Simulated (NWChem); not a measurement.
|  | SMILES | formula | geometry optimised at |
|---|---|---|---|
| A | IBO | BH2OI | PBE0/def2-SVP |
| B | [GeH][I] | GeHI, singlet | PBE0/def2-SVP |
| C | [OH][Sb]([OH])[OH] | SbH3O3 | PBE0/def2-SVP |
| D | [OH][Sn]([Cl])([OH])[OH] | SnH3O3Cl | PBE-D3(BJ)/def2-SVP |

Task: Rank by lowest singlet excitation energy, lowest first, as NWChem gives it at LDA (Slater exchange, VWN5)/def2-SVP, TDA; def2 core potentials past Kr. Flexible species stand in one conformer each, which need not be the lowest.

Result: B (2.07 eV), D (4.03 eV), A (4.85 eV), C (5.26 eV)
